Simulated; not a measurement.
Energy profile

The step: BH₂Cl ([BH2][Cl]) + CH₅N ([CH3][NH2]) → CH₆BN ([BH2][NH][CH3]) + HCl; bonds formed: Cl2–H5; dative contacts that become bonds: B1–N6; bonds broken: B1–Cl2, H5–N6 (atoms numbered as in the saddle structure below).

```
atom    x (Å)    y (Å)    z (Å)
  B1  -1.1374  -0.6459   0.1135
 Cl2   0.6595  -2.4082   0.5675
  H3  -1.3255  -0.8804  -1.0368
  H4  -1.8973  -0.9331   0.9815
  H5   0.5962  -0.8800   0.6514
  N6  -0.0258   0.2677   0.4552
  C7   0.6699   1.0428  -0.5676
  H8  -0.0993   0.7437   1.3447
  H9   0.0720   1.8924  -0.9037
 H10   1.6237   1.4074  -0.1848
 H11   0.8639   0.3935  -1.4208
```

Electronic energies by CCSD(T) at an estimated basis limit (MP2 extrapolated from triple and quadruple zeta, plus CCSD(T) − MP2 in triple zeta), on PBE0-D4/def2-TZVP structures; CH₇BClN, closed shell; no counterpoise correction. Basis: def2-TZVPP and def2-QZVPP; cores frozen in the correlated methods. Extrapolation: Hartree–Fock as exp(−7.88 √X), correlation as X^−2.97.

(1) Give the profile in kcal/mol, counted from the separated reactants. (To be estimated.)

The T1 diagnostic stays at or below 0.013.

Answers

(1) The calculation gives:
```
                                                                                                                                point  kcal/mol
separated: BH₂Cl (linked as [BH2][Cl]; B1, Cl2, H3, H4; singlet) + CH₅N (linked as [CH3][NH2]; H5, N6, C7, H8, H9, H10, H11; singlet)      0.00
                                                                                                                      start structure    -34.93
                                                                                                                               saddle     -0.96
                                                                                                                        end structure    -18.05
                  separated: CH₆BN (linked as [BH2][NH][CH3]; B1, H3, H4, N6, C7, H8, H9, H10, H11; singlet) + HCl (Cl2, H5; singlet)    -14.82
```

The step is the kind of exchange with an N–H group that builds nitride films in atomic layer and chemical vapour deposition.

For scale, one of the runs: CCSD(T)/def2-TZVPP, 233 basis functions, launched by `dft run in.yaml --threads 4 --pin off --events-out ev --progress --plain --max-ram 9574MiB`. The run took 92 s on 4 CPU threads of an Arm Neoverse V1 (shared host), with 4.2 GiB of host memory at its peak.
